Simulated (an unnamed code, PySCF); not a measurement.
C₆H₁₂Sn (SMILES C=[CH][Sn]([CH3])([CH3])[CH]=C), singlet, geometry from GFN2-xTB (such geometries of metal compounds can be far from the true shape) (all electrons, no relativity). Base run: CASSCF(6,4)/STO-3G in PySCF.

Input for PySCF:
```python
from pyscf import gto, scf, mcscf
import numpy

mol = gto.M(
    atom='''
C    -2.202542   -1.291244    1.632375
C    -1.299496   -0.330337    1.614209
Sn   -0.051748    0.170486   -0.093912
C    -0.499754    2.231767   -0.714689
C    -0.452762   -1.212380   -1.750387
C     2.040458    0.056289    0.483717
C     2.948220   -0.690727   -0.114066
H    -2.801602   -1.496266    2.508209
H    -2.390414   -1.920722    0.778391
H    -1.154819    0.268470    2.503218
H    -1.544154    2.317570   -0.990812
H     0.110241    2.502570   -1.568495
H    -0.296993    2.929532    0.089333
H    -0.236977   -2.233451   -1.457734
H     0.162366   -0.960950   -2.606609
H    -1.493265   -1.150574   -2.047276
H     2.337643    0.668267    1.324519
H     2.711853   -1.321240   -0.955060
H     3.978779   -0.707740    0.210971
''',
    basis='sto-3g',
    charge=0,
    spin=0,
    verbose=4,
)

mf = scf.RHF(mol)
mf.kernel()
mc = mcscf.CASSCF(mf, 4, 6)
mc.fix_spin_(ss=0.0)
mc.kernel()
occ = numpy.linalg.eigvalsh(mc.fcisolver.make_rdm1(mc.ci, mc.ncas, mc.nelecas))[::-1]
ss = mc.fcisolver.spin_square(mc.ci, mc.ncas, mc.nelecas)[0]
print('natural occupations', occ.round(4), ' <S^2>', round(ss, 4))
```

Programs used: unnamed code, PySCF; a row that names a program was run with it.

The base run was repeated with changes; each row names its change, and settings that it needs were set with it.

```tsv
change	ΔE vs base (mEh)	natural occupations	<S^2> of the state
base	0.000	2.00 2.00 1.89 0.11	0.00
code = unnamed	0.026	-	-
active space = 4 electrons, 5 orbitals	-40.612	1.89 1.89 0.11 0.11 0.00	0.00
state_average = 2 states	[?]	-	-
active space = 4 electrons, 4 orbitals	-40.119	1.89 1.89 0.11 0.11	0.00
correction = SC-NEVPT2	-344.7	2.00 2.00 1.89 0.11	0.00
orbitals = fixed (CASCI)	[?]	[?]	0.00
fix_spin_ = off	0.000	2.00 2.00 1.89 0.11	0.00
active space = 8 electrons, 9 orbitals	[?]	[?]	0.00
start = MP2 natural orbitals	0.335	2.00 2.00 1.89 0.11	0.00
code = unnamed; correction = SC-NEVPT2, all electrons	-345.1	-	-
```

What belongs in the gaps?


- state_average = 2 states, ΔE vs base (mEh): 4.008
- orbitals = fixed (CASCI), ΔE vs base (mEh): 37.068
- orbitals = fixed (CASCI), natural occupations: 2.00 1.99 1.99 0.01
- active space = 8 electrons, 9 orbitals, ΔE vs base (mEh): -78.021
- active space = 8 electrons, 9 orbitals, natural occupations: 1.98 1.97 1.89 1.89 0.11 0.11 0.03 0.02 0.00

Active orbitals are taken around the Fermi level unless the row says otherwise; CASSCF can end in different local minima, and two programs can end on different orbitals. State-averaged rows give the lowest state.
